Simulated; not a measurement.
The gradient vanishes at this geometry of CH8Si3.

```xyz
12

Si    -1.2594    -0.9757    -0.0535
Si     0.8568    -1.2374     0.1843
Si     2.3615     0.5306     0.2012
C     -2.1610     0.6630    -0.2735
H     -2.1498    -2.1575    -0.0530
H      1.3564    -2.6212     0.3431
H      3.1093     0.6050     1.4813
H      1.5906     1.7859     0.0244
H      3.3537     0.4200    -0.8972
H     -2.0032     1.3212     0.5818
H     -3.2325     0.4808    -0.3700
H     -1.8224     1.1856    -1.1690
```
Charge 0, spin multiplicity 1.

### Question
Minimum or saddle, according to B3LYP (VWN5)/def2-TZVP, restricted?

### Answer
Saddle of order 2, 133i, 64i cm⁻¹. Harmonic wavenumbers (cm⁻¹): 133i, 64i, 71, 94, 209, 347, 364, 401, 507, 552, 555, 677 (the lowest ones). The lowest imaginary mode moves mainly H10, H12, H11. Stepping along it and relaxing lowers the energy by 1.17 kcal/mol: the bonds are kept (that point against this one: another conformation, C–Si–Si–Si torsions 30° against 0°), and the point group is then C1 (minimum). Another start of this set ends 1.13 kcal/mol lower than the final point ([SiH2]=C([SiH3])[SiH3]; C2v).
